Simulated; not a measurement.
H3Cl2GaN (SMILES [NH3]->[Ga+]([Cl])[Cl]), charge +1, singlet, at a GFN2-xTB geometry (such geometries of metal compounds can be far from the true shape).

Input for the program:
Input:
```yaml
crystal:
  periodic: [false, false, false]
  atoms:
    - {symbol: Ga, position_ang: [0.00064622, 0.02878830, 0.00937560]}
    - {symbol: Cl, position_ang: [1.41128155, 0.96939965, -1.16019226]}
    - {symbol: Cl, position_ang: [-1.44280685, 0.27352527, 1.45798678]}
    - {symbol: N, position_ang: [0.04941118, -2.09223287, -0.50665912]}
    - {symbol: H, position_ang: [-0.47621186, -2.27939540, -1.36850992]}
    - {symbol: H, position_ang: [-0.36177471, -2.67601614, 0.22996377]}
    - {symbol: H, position_ang: [1.00800585, -2.42111962, -0.66799016]}
basis:
  gaussian:
    orbitals: aug-pcseg-1.json
hamiltonian:
  xc: r2scan
total_charge: 1
```
The basis file holds aug-pcseg-1 in the JSON format of the Basis Set Exchange.

Q: What does this run give for the number of basis functions, total energy?

A: 
The number of basis functions is 140. The total energy is -2901.312611 Ha.
